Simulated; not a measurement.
**Energy profile**

The step: CH₆SSi ([CH3][SiH2][SH]) + HF → CH₅FSi ([CH3][SiH2][F]) + H₂S; bonds formed: Si1–F7, S2–H6; bonds broken: Si1–S2, H6–F7 (atoms numbered as in the saddle structure below).

```
11
angstrom
Si -0.6000 0.2359 -0.4024
S 0.8419 -1.7441 -0.5605
H -0.5834 0.4482 -1.8656
H -1.8413 0.8245 0.1762
C 0.7166 1.2037 0.5155
H -0.7773 -1.9650 -0.4405
F -1.7237 -1.3768 -0.3300
H 1.0646 -1.8585 0.7595
H 0.4299 2.2606 0.5127
H 0.7659 0.8873 1.5614
H 1.7067 1.0843 0.0737
```

Electronic energies by CCSD(T) at an estimated basis limit (MP2 extrapolated from triple and quadruple zeta, plus CCSD(T) − MP2 in triple zeta), on PBE0-D4/def2-TZVP structures; CH₇FSSi, closed shell; no counterpoise correction. Program: an electronic-structure code. Basis: def2-TZVPP and def2-QZVPP. Cores are frozen in the correlated methods. Extrapolation: Hartree–Fock as exp(−7.88 √X), correlation as X^−2.97.

Task: Give the profile in kcal/mol, counted from the separated reactants. (To be estimated.)

Result: The calculation gives:
```csv
point,kcal/mol
"separated: CH₆SSi (linked as [CH3][SiH2][SH]; Si1, S2, H3, H4, C5, H8, H9, H10, H11; singlet) + HF (H6, F7; singlet)",0.00
start structure,-5.25
saddle,27.54
end structure,-20.36
"separated: CH₅FSi (linked as [CH3][SiH2][F]; Si1, H3, H4, C5, F7, H9, H10, H11; singlet) + H₂S (S2, H6, H8; singlet)",-17.98
```

No T1 diagnostic of these runs exceeds 0.013.

For scale, one of the runs: CCSD(T)/def2-TZVPP, 244 basis functions, launched by `dft run in.yaml --threads 4 --pin off --events-out ev --progress --plain --max-ram 9574MiB`. Time: 2.3 min of wall clock on 4 CPU threads of an Intel Xeon; the host was shared. Peak host memory: 4.7 GiB.
